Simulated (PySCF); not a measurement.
# How the electrostatic solvation energy scales with the dielectric constant

System: C2H10BNOSi (SMILES CN(C)BO[SiH3]), singlet, at a GFN2-xTB geometry. Level: M062X/6-31G (PySCF). Sums are taken with unrounded values, so a last digit can differ.

IEF-PCM at a fixed geometry gives E(solvent) - E(gas) = -2.04 kcal/mol in dimethylsulfoxide (ε = 46.826). Other solvents: 2-propanol (ε = 19.264), dichloromethane (ε = 8.93), chloroform (ε = 4.7113), n-hexane (ε = 1.8819).

Estimate the other solvents by scaling with f(ε) = (ε - 1)/(2ε + 1) (Onsager, for a dipole).

f = 0.4842 for dimethylsulfoxide; each estimate is -2.04 × f(ε)/0.4842.
| solvent | f(ε) | estimate (kcal/mol) | IEF-PCM run (kcal/mol) |
|---|---|---|---|
| 2-propanol | 0.4621 | -1.94 | -1.93 |
| dichloromethane | 0.4205 | -1.77 | -1.72 |
| chloroform | 0.3561 | -1.50 | -1.42 |
| n-hexane | 0.1851 | -0.78 | -0.70 |
The scaling leaves out higher multipoles, the cavity's shape and the solute's polarisation. Cavity and dispersion terms are in neither column.
